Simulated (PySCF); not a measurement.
# MP2, SCS-MP2 and SOS-MP2 from spin components

System: C$_{3}$H$_{7}$O$_{3}$ (SMILES COC(=O)[OH+]C), charge +1, singlet, geometry from GFN2-xTB. Level: MP2/STO-3G (PySCF). Sums are taken with unrounded values, so a last digit can differ.

The PySCF input:
```python
from pyscf import gto, scf, mp

mol = gto.M(
    atom='''
C     2.43694489    0.24599991   -0.30426020
O     1.06787947   -0.08317539   -0.64892013
C     0.16072946    0.05039659    0.22502077
O     0.02269955    0.43192784    1.31309479
O    -1.12461938   -0.52962628   -0.47798922
C    -2.39987934   -0.12212054    0.07904401
H     2.48704734    0.74439182    0.66264644
H     3.00498991   -0.68377977   -0.28605786
H     2.81161543    0.89415888   -1.09506298
H    -1.09425565   -0.43677101   -1.45286690
H    -2.29199082   -0.10407468    1.16376236
H    -2.69757343    0.86286503   -0.27868014
H    -3.13428009   -0.87545531   -0.20205209
''',
    basis='sto-3g',
    charge=1,
    verbose=4,
)

mf = scf.RHF(mol)
mf.kernel()

pt = mp.MP2(mf, frozen=6)
pt.kernel()
print('E(MP2) = %.10f' % pt.e_tot)
```

It gave an SCF energy of -337.604008 Eh, a same-spin correlation energy of -0.057780 Eh and an opposite-spin one of -0.258966 Eh.

Task: Work out the MP2, SCS-MP2 (6/5 and 1/3) and SOS-MP2 (1.3 and 0) correlation and total energies.

Result: MP2: -0.258966 + (-0.057780) = -0.316745 Eh, total -337.920753 Eh, as the program printed. SCS-MP2: 1.2 × (-0.258966) + (-0.057780)/3 = -0.330019 Eh, total -337.934027 Eh. SOS-MP2: 1.3 × (-0.258966) = -0.336655 Eh, total -337.940663 Eh. Opposite spins carry 82 % of the MP2 correlation; same-spin pairs are already kept apart by exchange.
